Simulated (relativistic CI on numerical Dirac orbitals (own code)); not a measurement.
Lr LXXIV: sensitivity of the levels to the model

Base calculation: Dirac-Coulomb-Breit CI, KLI orbitals optimised for each configuration, QED by a radiative potential, unscaled Slater integrals.

Configuration list (outside the closed core [Ar]): 3d10 4s2, 3d10 4s 4p, 3d10 4p2, 3d10 4s 4d, 3d10 4s 4f, 3d10 4d2, 3d10 4p 4d, 3d10 4f2, 3d10 4p 4f, 3d10 4d 4f, 3d10 4s 5s, 3d10 4s 5p, 3d10 4s 5d, 3d10 4s 5f, 3d10 4s 5g, 3d10 4s 6s, 3d10 4s 6p, 3d9 4s2 4p, 3d10 4s 6d, 3d10 4s 6f, 3d10 4s 7s, 3d9 4s2 4d, 3d9 4s2 4f, 3d9 4s2 5s, 3d9 4s2 5p, 3d9 4s2 5d. Double excitations out of closed p, d and f shells are left out; levels of such configurations are missing from the list, as are those of other unlisted configurations, and high levels can miss mixing partners. These lack a partner that the ground configuration has and come out too high: 3d9 4s2 4p, 3d9 4s2 4d, 3d9 4s2 4f, 3d9 4s2 5s, 3d9 4s2 5p.

Variants: (1) one mean potential for all configurations. Shifts of the energy above 3d10 4s2 1S_0, in eV, for the lowest level and the first level of each name with at least 55 % of one term (blank where a level changes its place among those of its configuration and J or its character, or is not in the variant):

```tsv
Level	Base	Δ(1)
3d10 4s2 1S_0	0.00	0.00
3d10 4s 4p 3P°_0	162.00	+0.07
3d10 4s 4p 3P°_1	175.37	+0.07
3d10 4p2 3P_0	367.45	+0.09
3d10 4s 4p 3P°_2	760.46	+0.07
3d10 4s 4p 1P°_1	787.03	+0.07
3d10 4p2 3P_1	953.98	+0.10
3d10 4p2 1D_2	955.86	+0.10
3d10 4s 4d 3D_1	1026.20	-0.07
3d10 4s 4d 3D_2	1035.12	-0.07
3d10 4s 4d 3D_3	1141.05	-0.08
3d10 4s 4d 1D_2	1154.67	-0.07
3d10 4p 4d 3F°_2	1196.34	-0.04
3d10 4s 4f 3F°_2	1411.13	-0.45
3d10 4s 4f 3F°_3	1413.51	-0.45
3d10 4s 4f 3F°_4	1446.32	-0.45
3d10 4s 4f 1F°_3	1454.53	-0.45
3d10 4p2 3P_2	1555.03	+0.11
3d10 4p2 1S_0	1569.66	+0.12
3d10 4p 4f 3G_3	1589.12	-0.41
3d10 4p 4d 3P°_0	1811.69	-0.03
3d10 4p 4d 3P°_1	1813.76	-0.03
```

At this charge energies of transitions that change n are usually good to better than 1 %, and those within a shell (Δn = 0) to a few per cent.

Ionisation energy from the two ground configurations alone: base 6287.13 eV. The NIST ASD value (theoretical) is 6290 eV.

LS names give the leading component of a level, which can be under half, so a name can repeat, a term be missing and a line seem to break the LS rules.

Time and hardware: of two timed runs behind this, the shorter needed 2.4 s of wall time and the longer 3.3 s, on one thread of AMD EPYC 7R43 (Zen 3). The hosts were shared with other jobs.
